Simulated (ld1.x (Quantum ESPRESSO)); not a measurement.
How hard is this manganese (Mn) TM potential?

ld1.x (Quantum ESPRESSO) 7.5 input, shortened:

```
&input
   title='Mn', zed=25., rel=1, dft='WC', iswitch=3,
   config='[Ar] 3d6 4s1 4p0'
 /
 &inputp
   pseudotype=2, tm=.true., lloc=-1, rcloc=0.95,
   nlcc=.true.
 /
3
3S  1  0   2.00   0.00  0.75  0.75  0.0
3P  2  1   6.00   0.00  1.40  1.40  0.0
3D  3  2   6.00   0.00  1.05  1.05  0.0
 &test
   configts(1)='3s2 3p6 3d6 4s1 4p0'
 /
```

Occupied shells without a wave of their own: 4s. They enter only through the test configuration that unscreens the potential, and ld1.x also counts them in the model core charge.

The pseudo-atom Hamiltonian at the reference potential is diagonalised in spherical Bessel functions j_l(qr) that vanish at 20 bohr, with q² up to the cutoff. All-electron valence levels (Ry): 3s -5.9831, 4s -0.3040, 3p -3.7031, 4p -0.0633, 3d -0.2492.

Q: How do the lowest levels (Ry) of each channel move with the cutoff, and are there ghosts?

A:

```tsv
cutoff (Ry)	s #1	s #2	p #1	p #2	p #3	d #1	f #1	f #2	Σ f·Δε (mRy)
8	-5.0949	-0.2424	-1.4302	-0.0106	0.0787	0.0554	0.1082	0.2327	17307.0
25	-5.3717	-0.2765	-3.3685	-0.0532	0.0547	0.0544	0.1082	0.2327	5083.3
50	-5.8278	-0.2984	-3.6959	-0.0632	0.0513	0.0505	0.1082	0.2327	2161.3
100	-5.9592	-0.3058	-3.7029	-0.0636	0.0512	-0.1530	0.1082	0.2327	628.0
180	-5.9795	-0.3076	-3.7031	-0.0636	0.0512	-0.2489	0.1082	0.2327	9.4
400	-5.9832	-0.3079	-3.7031	-0.0636	0.0512	-0.2492	0.1082	0.2327	0.0
```

Result: no extra level below or beside the all-electron valence levels (s, p, d, f tested); 10 mRy is reached at 180 Ry and 1 mRy at over 300 Ry.

ld1.x takes every shell without a wave as core, so the model core holds the 4s electrons as well and exchange and correlation see them twice. This cancels in the reference configuration, but the file is broken for other ones, and its errors say nothing about a proper core correction. Its largest configuration-test error is -579 meV.

Cost: the run behind this took 2 s on one thread (processor not recorded).
